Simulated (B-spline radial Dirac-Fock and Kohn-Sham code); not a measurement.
# Db 4f7/2: cross section and angular parameters

System: the Db atom, configuration [Rn] 5f14 6d3 7s2 (predicted ground configuration); threshold 735.3 eV (orbital energy of the model). Level of theory: Dirac-Hartree-Slater photoionisation with a Latter tail; cross sections with all multipoles, angular parameters from the dipole term and its interference with E2; an atomic code on a B-spline grid.

Input file task.json (cfg lists n, l and occupation; rrms is the nuclear radius in fm):

```json
{"items": [{
  "Z": 105,
  "q": 0,
  "cfg": [[1, 0, 2], [2, 0, 2], [2, 1, 6], [3, 0, 2], [3, 1, 6], [3, 2, 10], [4, 0, 2], [4, 1, 6], [4, 2, 10], [4, 3, 14], [5, 0, 2], [5, 1, 6], [5, 2, 10], [5, 3, 14], [6, 0, 2], [6, 1, 6], [6, 2, 3], [7, 0, 2]],
  "A": 268,
  "rrms": 5.9599,
  "do": "xps",
  "hv": [74.3, 75.1, 79.4, 85.9, 95.8, 111.0, 162.0, 198.0, 200, 259.0, 269.0, 300, 306.0, 521.0, 600, 725.0, 800, 875.0, 959.0, 1486.9, 1490.0, 1620.0, 1840.0, 2330.0, 2984.4, 3080.0, 5380.0, 7210.0, 8047.8, 9251.7]
}]}
```

Run with: `python xray2_run.py task.json out`

For linearly polarised light dσ/dΩ = σ/(4π) [1 + β P₂(cos θ) + (δ + γ cos²θ) sin θ cos φ], with θ from the polarisation vector and φ the angle between the beam and the projection of the electron momentum on the plane normal to the polarisation.

```tsv
hν (eV)	σ (kb)	β	γ	δ
800	294	1.523	0.099	-0.003
875	2000	0.699	0.000	-0.001
959	1930	0.404	-0.026	-0.005
1486.9	754	0.694	-0.092	0.014
1490	750	0.696	-0.092	0.014
1620	610	0.766	-0.085	0.023
1840	437	0.857	-0.057	0.037
2330	226	0.977	0.043	0.064
2984.4	?	?	?	?
3080	97.3	1.052	0.235	0.097
5380	15.3	1.043	0.792	0.179
7210	5.32	0.986	1.135	0.240
8047.8	3.54	0.959	1.266	0.267
9251.7	2.09	0.921	1.430	0.306
```

Q: Give the values at Ag Lα (2984.4 eV).

A: σ = 107 kb, β = 1.046, γ = 0.210, δ = 0.093.

Values without a named source are computed, but for edge energies of neutral atoms, which are taken from tables.
